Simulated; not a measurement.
The numbers below are computed, except where a source is named.
Species: Lr+. Configuration: [Rn] 5f14 7s2 (the NIST ground configuration).

Level of theory: Dirac Kohn-Sham, PBE, spin-unpolarised, spherical densities, finite nucleus; Fermi nuclear charge, rms radius 5.95 fm (estimated from 0.836 A^(1/3) + 0.57 fm) (a radial shooting solver on a logarithmic mesh with Libxc functionals).

Energy parts (eV):
| part | energy |
|---|---|
| total | -1026585.42 |
| kinetic | 1351055.81 |
| electron-nucleus | -2737025.18 |
| Hartree | 375552.84 |
| exchange-correlation | -16168.89 |

Orbitals (lengths in bohr, moments of r in powers of bohr; r(90%) holds 90 % of the orbital's charge):
orbital  occ.  eigenvalue (eV)       <r^4>  r(90%)
1s1/2       2        -153259.0   1.047e-07  0.0215
2s1/2       2        -29946.04  0.00001332  0.0753
2p1/2       2        -29048.52   7.271e-06  0.0643
2p3/2       4        -22218.45  0.00001720  0.0801
3s1/2       2        -7825.545   0.0004737   0.183
3p1/2       2        -7401.096   0.0003909   0.175
3p3/2       4        -5781.699   0.0007288   0.204
3d3/2       4        -5115.220   0.0004474   0.181
3d5/2       6        -4811.698   0.0005293   0.189
4s1/2       2        -2124.055    0.009119   0.381
4p1/2       2        -1923.376    0.008986   0.380
4p3/2       4        -1477.986     0.01552   0.435
4d3/2       4        -1162.441     0.01527   0.435
4d5/2       6        -1084.833     0.01757   0.451
4f5/2       6        -669.0732     0.01575   0.440
4f7/2       8        -647.1385     0.01682   0.447
5s1/2       2        -502.3439      0.1443   0.755
5p1/2       2        -417.5862      0.1641   0.781
5p3/2       4        -299.3339      0.2880   0.899
5d3/2       4        -175.5230      0.4301   0.996
5d5/2       6        -158.2176      0.5060    1.04
6s1/2       2         -78.1030       3.454    1.67
6p1/2       2         -52.2234       5.453    1.88
6p3/2       4         -33.7599       12.30    2.30
5f5/2       6         -20.9449       2.822    1.55
5f7/2       8         -18.2906       3.397    1.61
7s1/2       2         -11.4424       195.0    4.62

The highest occupied level is 7s1/2 at -11.442 eV. The density falls to 0.001 e/bohr^3 at r = 4.57 bohr. The electron density at the nucleus is 1.574e+07 e/bohr^3.

The calculation behind this took 0.21 s (wall time) on one thread (processor not recorded).
